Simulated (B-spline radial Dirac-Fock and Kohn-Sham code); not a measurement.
**Auger decay of the M5 hole in Ra⁴⁺**

System: Ra⁴⁺, configuration [Xe] 4f14 5d10 6s2 6p4.

Input of the calculation (task.json; shells as n, l, electrons):

```json
{"items": [{
  "Z": 88,
  "q": 4,
  "cfg": [[1, 0, 2], [2, 0, 2], [2, 1, 6], [3, 0, 2], [3, 1, 6], [3, 2, 10], [4, 0, 2], [4, 1, 6], [4, 2, 10], [4, 3, 14], [5, 0, 2], [5, 1, 6], [5, 2, 10], [6, 0, 2], [6, 1, 4]],
  "A": 226,
  "rrms": 5.7211,
  "do": ["binding", "quiet", "decay"],
  "holes": ["K", "L1", "L2", "L3", "M1", "M2", "M3", "M4", "M5", "N1", "N2", "N3", "N4", "N5", "N6", "N7"]
}]}
```

Launch: `python xray_run.py task.json out`

Method: one-electron (LDA, Dirac) transition rates at Dirac-Fock energies. Computed with a radial B-spline solver. Kinetic energies are configuration averages from the vacuum level; the two-hole energies are estimated from single-hole states.

```
transition  kinetic energy (eV)  width (meV)  share (%)
   M5-N2N3               1072.4         16.2        0.5
   M5-N1N5               1198.6          107        3.4
   M5-N2N5               1348.4          109        3.5
   M5-N1N7               1526.1         53.9        1.7
   M5-N3N5               1532.1          161        5.1
   M5-N2N7               1676.7         31.2        1.0
   M5-N4N5               1772.2          230        7.3
   M5-N5N5               1806.4          255        8.1
   M5-N3O5               2087.9         18.8        0.6
   M5-N4N7               2101.0          134        4.3
   M5-N5N6               2126.7          209        6.6
   M5-N5N7               2137.0          337       10.7
   M5-N5O1               2168.5         22.0        0.7
   M5-N5O2               2227.6         23.4        0.7
   M5-N5O3                    –         34.9        1.1
   M5-N4O5               2331.3         27.2        0.9
   M5-N5O4               2358.5         38.6        1.2
   M5-N5O5               2364.9         73.1        2.3
   M5-N6N6               2448.0         18.0        0.6
   M5-N6N7               2455.0          573       18.2
   M5-N7N7               2463.9          392       12.4
   M5-N6O5               2685.7         23.2        0.7
   M5-N7O4               2687.6         21.1        0.7
   M5-N7O5               2693.8         45.0        1.4
```

A dash stands for an energy that rests on an unreliable hole state.

The listed channels hold 94 % of the non-radiative rate. Summed by principal shells, of 3.15 eV in all: MNN 86.2 %, MNO 12.6 %, MOO 0.6 %, MNP 0.6 %.
